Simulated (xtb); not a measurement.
C₄H₉NO (SMILES CC(=O)N(C)C), singlet, geometry from GFN2-xTB. Base run: GFN2-xTB in xtb.

xtb was given this input:
```
$ xtb mol.xyz --gfn 2 --json

# file mol.xyz
15

C     -1.67732196    -0.50074772    -0.65125544
N     -0.57422778    -0.00792134     0.14175086
C     -0.86869143     0.33280828     1.51208061
C      0.67424499    -0.00386145    -0.38905005
C      1.78455202     0.44966916     0.53412904
O      0.88585823    -0.33651426    -1.53961564
H     -2.44944444     0.26546260    -0.74932265
H     -1.29193779    -0.75297076    -1.63723256
H     -2.11223673    -1.39244003    -0.19336541
H     -0.34513720     1.23939610     1.81400081
H     -0.59346284    -0.47578459     2.19769932
H     -1.93881019     0.51078421     1.60496050
H      2.72960926     0.32720761     0.01256754
H      1.66052237     1.49927813     0.79283406
H      1.79692460    -0.14057928     1.44710246
```

Each row names what was changed in the base input (with any setting that the change needs).

| change | ΔE vs base (mEh) | HOMO-LUMO gap (eV) | dipole (D) | G_solv (kcal/mol) | SCF cycles |
|---|---|---|---|---|---|
| base | 0.000 | 5.09 | 4.53 | - | 11 |
| etemp = 3000 | -0.003 | 5.09 | 4.53 | - | 11 |
| alpb = ether | -12.801 | 5.00 | 5.18 | -8.87 | 10 |
| gbsa = thf | (withheld) | (withheld) | (withheld) | (withheld) | 10 |
| acc = 30 | 0.000 | 5.09 | 4.53 | - | 8 |
| acc = 0.1 | 0.000 | 5.09 | 4.53 | - | 12 |

Q: What belongs in the gaps?

A: 
- gbsa = thf, ΔE vs base (mEh): -11.465
- gbsa = thf, HOMO-LUMO gap (eV): 5.01
- gbsa = thf, dipole (D): 5.12
- gbsa = thf, G_solv (kcal/mol): -7.88

ALPB and GBSA are two models with their own fitted parameters for each solvent, which aren't always the measured dielectric constant.
